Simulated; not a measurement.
`[OH][Zr]([OH])([OH])[c]1ccccc1` and `BN([SiH2][SiH3])c1ccccc1` differ in one atom or group.

PBE0-D4/def2-TZVP geometries, multiplicity 1. Each molecule was computed in one conformer, which needn't be the lowest.

Elements past krypton have def2 core potentials.

| property | `[OH][Zr]([OH])([OH])[c]1ccccc1` |
| --- | --- |
| LUMO energy (B3LYP/def2-TZVPP) / eV | -0.85 |
| HOMO–LUMO gap (ωB97M-V/def2-TZVPP) / eV | 9.60 |
| size of the dipole moment (ωB97M-V/def2-TZVPP) / D | 2.72 |
| HOMO energy (PBE0/def2-TZVPP) / eV | -6.90 |
| HOMO–LUMO gap (PBE0/def2-TZVPP) / eV | 6.24 |
| HOMO energy (ωB97M-V/def2-TZVPP) / eV | -8.93 |

(1) Give the same properties after the change, and the shifts. (Best estimate.)

## Answers

(1) Computed: 
```csv
property,`BN([SiH2][SiH3])c1ccccc1`,shift
LUMO energy (B3LYP/def2-TZVPP) / eV,-0.95,-0.10
HOMO–LUMO gap (ωB97M-V/def2-TZVPP) / eV,10.13,0.53
size of the dipole moment (ωB97M-V/def2-TZVPP) / D,1.34,-1.38
HOMO energy (PBE0/def2-TZVPP) / eV,-7.00,-0.10
HOMO–LUMO gap (PBE0/def2-TZVPP) / eV,6.23,-0.01
HOMO energy (ωB97M-V/def2-TZVPP) / eV,-9.06,-0.13
```

Dipoles are sizes alone; their direction can turn.

Positive LUMOs are unbound, so they and the gaps depend on the basis.

B3LYP here is the variant with VWN-RPA as its local correlation; programs differ in this.

Wall-clock times of runs on species here (18 to 22 atoms): PBE0-D4/def2-TZVPP single point (2 runs), 4 to 7 s each; PBE0-D4/def2-TZVP relaxation (2 runs), 34 to 59 s each. They ran on one NVIDIA H100 GPU, with 4 threads of AMD EPYC 7R13. The hosts and some GPUs were shared, so the times are rough. The program was a development build.
